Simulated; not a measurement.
**C2HBeLi: structure from calculated spectroscopic constants**

These gas-phase data were calculated for one isomer of C2HBeLi at r2SCAN-D4/def2-SVP (harmonic, unscaled wavenumbers; equilibrium rotational constants with average atomic masses):

* rotational constants: 3.405 GHz
* all wavenumbers above 1500 cm⁻¹: 3446, 2085
* dipole moment: 4.93 D (PBE0/def2-TZVPD)

Candidates:

(1) `[Li][C]#[C][BeH]`, a singlet
(2) `[Li][Be][C]#C`, a singlet

Which structure fits?

Candidate (2). The band at 3446 cm⁻¹ lies where the ≡C–H stretch is expected; (1) has no mode between 3300 and 3560 cm⁻¹.

The same quantities for all candidates:

|  | rotational constants (GHz) | wavenumbers above 1500 cm⁻¹ | dipole (D) | E above the lowest, r2SCAN-D4/def2-SVP (kcal/mol) |
| --- | --- | --- | --- | --- |
| (1) | 4.525 | 2172, 2077 | 7.93 | 0.0 |
| (2) | 3.405 | 3446, 2085 | 4.93 | 24.0 |

Programs: an electronic-structure code.

Cost: 6 timed runs behind this (inputs of 5 atoms) took 3.3 to 33 s of wall time each (median 6.6 s), on one thread of Arm Neoverse V2. The hosts were shared, and the program was a development build.
